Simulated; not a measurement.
Results of a calculation; reference values are marked as such.
Sc+, 20 electrons, occupied as [Ne] 3s2 3p5 3d1 4s2 (not the ground configuration).

Code: a radial shooting solver on a logarithmic mesh with Libxc functionals. Model: Dirac Kohn-Sham, LDA (Slater exchange, Perdew-Wang correlation), spin-unpolarised, spherical densities, finite nucleus; open shells are shared between the two j in proportion to 2j + 1; Fermi nuclear charge, rms radius 3.5459 fm.

Energy parts (eV):
total: -20703.759
kinetic: 20874.380
electron-nucleus: -48985.226
Hartree: 8402.335
exchange-correlation: -995.247

Orbitals (lengths in bohr, moments of r in powers of bohr; <r^-3> diverges for s and p1/2; r(max) is where P^2 peaks):
orbital     occ.  eigenvalue (eV)  <r^-3>   <1/r>   r(max)
1s1/2          2        -4402.158       -   20.73  0.04790
2s1/2          2        -489.3410       -   4.297   0.2842
2p1/2          2        -407.6656       -   4.234   0.2306
2p3/2          4        -403.0266   220.0   4.185   0.2328
3s1/2          2         -68.7396       -   1.332   0.9191
3p1/2    1.66667         -47.6052       -   1.216   0.9495
3p3/2    3.33333         -47.0562   26.18   1.206   0.9556
3d3/2        0.4         -15.5683   1.939  0.9058    1.010
3d5/2        0.6         -15.5245   1.921  0.9039    1.012
4s1/2          2         -11.6831       -  0.4264    2.716

The highest occupied level is 4s1/2 at -11.683 eV. The electron density at the nucleus is 7221 e/bohr^3. Summed over all electrons, <r^2> = 35.46 bohr^2, which gives a Langevin (diamagnetic) susceptibility term of -28.1 x 10^-6 cm^3/mol. The density falls to 0.001 e/bohr^3 at r = 4.52 bohr.

The calculation behind this took 0.06 s on one thread (processor not recorded).
